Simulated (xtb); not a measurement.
xtb input (GFN2-xTB):

```bash
xtb mol.xyz --gfn 2 --sp --chrg -1 --uhf 0
```
mol.xyz:
```
9

C     -0.35735550    -1.44615706    -0.18651314
C     -1.28924847    -0.37269060    -0.07772658
C     -0.89589406     0.93961508     0.09323489
N      0.39376707     1.30026323     0.16949229
C      1.23866182     0.26872348     0.06370097
N      0.96423598    -1.01956099    -0.10136299
H     -2.35674878    -0.58826211    -0.13065725
H     -1.62454405     1.75173715     0.17495091
H      2.29828874     0.53466387     0.12262437
```

Output:

```
-----------------------------------------------------------
     |                   =====================                   |
     |                           x T B                           |
     |                   =====================                   |
     |                         S. Grimme                         |
     |          Mulliken Center for Theoretical Chemistry        |
     |                    University of Bonn                     |
      -----------------------------------------------------------

   xtb is free software: you can redistribute it and/or modify it under
   the terms of the GNU Lesser General Public License as published by
   the Free Software Foundation, either version 3 of the License, or
   (at your option) any later version.

   xtb is distributed in the hope that it will be useful,
   but WITHOUT ANY WARRANTY; without even the implied warranty of
   MERCHANTABILITY or FITNESS FOR A PARTICULAR PURPOSE.  See the
   GNU Lesser General Public License for more details.

   Cite this work as:
   * C. Bannwarth, E. Caldeweyher, S. Ehlert, A. Hansen, P. Pracht,
     J. Seibert, S. Spicher, S. Grimme, WIREs Comput. Mol. Sci., 2020, 11,
     e01493. DOI: 10.1002/wcms.1493

   for GFN2-xTB:
   * C. Bannwarth, S. Ehlert and S. Grimme., J. Chem. Theory Comput., 2019,
     15, 1652-1671. DOI: 10.1021/acs.jctc.8b01176
   for GFN1-xTB:
   * S. Grimme, C. Bannwarth, P. Shushkov, J. Chem. Theory Comput., 2017,
     13, 1989-2009. DOI: 10.1021/acs.jctc.7b00118
   for GFN0-xTB:
   * P. Pracht, E. Caldeweyher, S. Ehlert, S. Grimme, ChemRxiv, 2019, preprint.
     DOI: 10.26434/chemrxiv.8326202.v1
   for GFN-FF:
   * S. Spicher and S. Grimme, Angew. Chem. Int. Ed., 2020, 59, 15665-15673.
     DOI: 10.1002/anie.202004239

   for ALPB and GBSA implicit solvation:
   * S. Ehlert, M. Stahn, S. Spicher, S. Grimme, J. Chem. Theory Comput.,
     2021, 17, 4250-4261. DOI: 10.1021/acs.jctc.1c00471

   for ddCOSMO and CPCM-X implicit solvation:
   * M. Stahn, S. Ehlert, S. Grimme, J. Phys. Chem. A,
     2023, XX, XXXX-XXXX. DOI: 10.1021/acs.jpca.3c04382

   for DFT-D4:
   * E. Caldeweyher, C. Bannwarth and S. Grimme, J. Chem. Phys., 2017,
     147, 034112. DOI: 10.1063/1.4993215
   * E. Caldeweyher, S. Ehlert, A. Hansen, H. Neugebauer, S. Spicher,
     C. Bannwarth and S. Grimme, J. Chem. Phys., 2019, 150, 154122.
     DOI: 10.1063/1.5090222
   * E. Caldeweyher, J.-M. Mewes, S. Ehlert and S. Grimme, Phys. Chem. Chem. Phys.
     2020, 22, 8499-8512. DOI: 10.1039/D0CP00502A

   for sTDA-xTB:
   * S. Grimme and C. Bannwarth, J. Chem. Phys., 2016, 145, 054103.
     DOI: 10.1063/1.4959605

   in the mass-spec context:
   * V. Asgeirsson, C. Bauer and S. Grimme, Chem. Sci., 2017, 8, 4879.
[...]
         :::::::::::::::::::::::::::::::::::::::::::::::::::::
         ::                     SUMMARY                     ::
         :::::::::::::::::::::::::::::::::::::::::::::::::::::
         :: total energy             -16.039412723078 Eh    ::
         :: gradient norm              0.034573459746 Eh/a0 ::
         :: HOMO-LUMO gap              1.687683406410 eV    ::
         ::.................................................::
         :: SCC energy               -16.247687263923 Eh    ::
         :: -> isotropic ES            0.136118237815 Eh    ::
         :: -> anisotropic ES          0.005024564741 Eh    ::
         :: -> anisotropic XC          0.016171059084 Eh    ::
         :: -> dispersion             -0.007218762629 Eh    ::
         :: repulsion energy           0.208274540845 Eh    ::
         :: add. restraining           0.000000000000 Eh    ::
         :: total charge              -1.000000000000 e     ::
         :::::::::::::::::::::::::::::::::::::::::::::::::::::

           -------------------------------------------------
          |                Property Printout                |
           -------------------------------------------------

    * Orbital Energies and Occupations

         #    Occupation            Energy/Eh            Energy/eV
      -------------------------------------------------------------
         1        2.0000           -0.4476726             -12.1818
       ...           ...                  ...                  ...
         3        2.0000           -0.4005452             -10.8994
         4        2.0000           -0.3686381             -10.0312
         5        2.0000           -0.3649298              -9.9302
         6        2.0000           -0.3170222              -8.6266
         7        2.0000           -0.2963678              -8.0646
         8        2.0000           -0.2952646              -8.0346
         9        2.0000           -0.2867029              -7.8016
        10        2.0000           -0.2557726              -6.9599
        11        2.0000           -0.2201727              -5.9912
        12        2.0000           -0.1928515              -5.2478
        13        2.0000           -0.1916362              -5.2147
        14        2.0000           -0.1497282              -4.0743
        15        2.0000           -0.0953399              -2.5943 (HOMO)
        16                         -0.0333187              -0.9066 (LUMO)
        17                         -0.0238847              -0.6499
        18                          0.0983806               2.6771
        19                          0.3106349               8.4528
        20                          0.3122682               8.4972
        21                          0.3491928               9.5020
        22                          0.4351967              11.8423
        23                          0.4699831              12.7889
        24                          0.5449330              14.8284
        25                          0.6320581              17.1992
        26                          0.6828926              18.5825
        27                          0.7964388              21.6722
      -------------------------------------------------------------
                  HL-Gap            0.0620212 Eh            1.6877 eV
             Fermi-level           -0.0643293 Eh           -1.7505 eV

     #   Z          covCN         q      C6AA      α(0)
     1   6 C        1.925    -0.224    37.697     9.915
     2   6 C        2.906    -0.057    29.417     8.893
     3   6 C        2.923     0.058    26.689     8.472
     4   7 N        1.830    -0.365    30.355     8.164
     5   6 C        2.876     0.147    24.796     8.163
     6   7 N        1.835    -0.342    29.743     8.082
     7   1 H        0.924    -0.077     4.832     3.437
     8   1 H        0.924    -0.072     4.670     3.380
     9   1 H        0.924    -0.069     4.583     3.348

 Mol. C6AA /au·bohr⁶  :       1531.354691
 Mol. C8AA /au·bohr⁸  :      36351.321432
 Mol. α(0) /au        :         61.854869

Wiberg/Mayer (AO) data.
largest (>0.10) Wiberg bond orders for each atom

 ---------------------------------------------------------------------------
     #   Z sym  total        # sym  WBO       # sym  WBO       # sym  WBO
 ---------------------------------------------------------------------------
     1   6 C    2.829 --     2 C    1.314     6 N    1.307     4 N    0.113
     2   6 C    3.961 --     3 C    1.514     1 C    1.314     7 H    0.964
     3   6 C    3.975 --     2 C    1.514     4 N    1.367     8 H    0.956
     4   7 N    2.998 --     5 C    1.387     3 C    1.367     1 C    0.113
     5   6 C    3.973 --     6 N    1.505     4 N    1.387     9 H    0.949
     6   7 N    3.016 --     5 C    1.505     1 C    1.307
     7   1 H    0.994 --     2 C    0.964
     8   1 H    0.995 --     3 C    0.956
     9   1 H    0.995 --     5 C    0.949
 ---------------------------------------------------------------------------

Topologies differ in total number of bonds
Writing topology from bond orders to xtbtopo.mol

molecular dipole:
                 x           y           z       tot (Debye)
 q only:       -0.093       0.372       0.043
   full:       -0.376       1.101       0.126       2.975
molecular quadrupole (traceless):
                xx          xy          yy          xz          yz          zz
 q only:       -1.318       0.104      -3.700      -0.148      -1.085       5.017
  q+dip:        2.497      -0.667      -8.096      -0.164      -1.726       5.599
   full:        1.821      -0.639      -9.869      -0.240      -2.252       8.048

           -------------------------------------------------
          | TOTAL ENERGY              -16.039412723078 Eh   |
          | GRADIENT NORM               0.034573459746 Eh/α |
          | HOMO-LUMO GAP               1.687683406410 eV   |
           -------------------------------------------------

------------------------------------------------------------------------
------------------------------------------------------------------------
 total:
Note: The following floating-point exceptions are signalling: IEEE_UNDERFLOW_FLAG IEEE_DENORMAL
normal termination of xtb
 SCF:
```
